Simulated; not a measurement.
A nudged elastic band was laid between two geometries of C2H4BrN (8 atoms, charge 0, multiplicity 1).

All numbers below come from RKS B3LYP-D4/def2-SVPD.

| Property | Result |
| --- | --- |
| movable images | 7 |
| climbing image | yes |
| spring | 5.0 eV/Å² |
| optimiser | quadratic models (default) |
| start path | IDPP |
| force threshold | 0.05 eV/Å |
| iteration limit | 60 |
| end points | relaxed |

First end point:

```xyz
8
Properties=species:S:1:pos:R:3
C 0.223 1.193 -0.187
C -0.237 -0.063 -0.235
N 0.310 -1.187 0.350
Br -1.789 -0.479 -1.289
H -0.231 1.992 -0.766
H 1.090 1.429 0.433
H -0.327 -1.925 0.622
H 1.054 -1.017 1.016
```

Last end point:

```xyz
8
Properties=species:S:1:pos:R:3
C 0.224 1.194 -0.188
C -0.237 -0.062 -0.235
N 0.307 -1.186 0.353
Br -1.785 -0.482 -1.294
H 1.088 1.430 0.435
H -0.228 1.991 -0.770
H -0.328 -1.924 0.624
H 1.052 -1.017 1.019
```

**Question.** Which bonds break or form, and what moves?

**Answer.** No bond is made or broken. The dihedral H5–C1–C2–Br4 goes from -3 to 178°. The two ends are copies of one structure, up to a mirror image or an exchange of like atoms.

**Question.** What energy profile does the band end with?

**Answer.** The forces met the threshold. The highest image is number 4 of 0 to 8, 148.8 kJ/mol above the ends, which have the same energy within 2 meV. A vibrational analysis at the climbing image gives one clearly imaginary mode, 528i cm⁻¹: a first-order saddle point.

```json
{"image": "0", "path coordinate (Å)": "0.00", "energy (kJ/mol)": "0.0", "dihedral H5–C1–C2–Br4 (°)": "-3"}
{"image": "1", "path coordinate (Å)": "0.60", "energy (kJ/mol)": "2.9", "dihedral H5–C1–C2–Br4 (°)": "7"}
{"image": "2", "path coordinate (Å)": "1.20", "energy (kJ/mol)": "42.3", "dihedral H5–C1–C2–Br4 (°)": "34"}
{"image": "3", "path coordinate (Å)": "1.79", "energy (kJ/mol)": "121.3", "dihedral H5–C1–C2–Br4 (°)": "54"}
{"image": "4", "path coordinate (Å)": "2.39", "energy (kJ/mol)": "148.8", "dihedral H5–C1–C2–Br4 (°)": "79"}
{"image": "5", "path coordinate (Å)": "2.96", "energy (kJ/mol)": "124.1", "dihedral H5–C1–C2–Br4 (°)": "107"}
{"image": "6", "path coordinate (Å)": "3.53", "energy (kJ/mol)": "49.4", "dihedral H5–C1–C2–Br4 (°)": "138"}
{"image": "7", "path coordinate (Å)": "4.10", "energy (kJ/mol)": "4.3", "dihedral H5–C1–C2–Br4 (°)": "170"}
{"image": "8", "path coordinate (Å)": "4.68", "energy (kJ/mol)": "0.0", "dihedral H5–C1–C2–Br4 (°)": "178"}
```

**Question.** What is the geometry of the highest image?

**Answer.** 
```xyz
8
Properties=species:S:1:pos:R:3:forces:R:3
C 0.536 1.226 -0.175 0.03 0.00 0.01
C 0.000 0.012 -0.075 -0.01 0.01 -0.02
N -0.213 -0.926 0.774 -0.01 -0.02 0.01
Br -1.043 -1.193 -1.973 -0.01 -0.01 -0.01
H -0.119 2.099 -0.189 -0.01 0.00 0.00
H 1.532 1.323 -0.615 -0.01 0.00 0.00
H -0.686 -1.775 0.453 0.00 0.01 0.01
H 0.084 -0.823 1.744 0.00 0.01 -0.01
```

**Question.** What are the harmonic wavenumbers there?

**Answer.** 528i, 131, 266, 363, 384, 670, 730, 833, 935, 1089, 1177, 1367, 1541, 1887, 3144, 3238, 3421, 3565 cm⁻¹.

The run took 9.5 min on 2 threads of Arm Neoverse N1, on a shared host, peak memory 0.4 GiB.
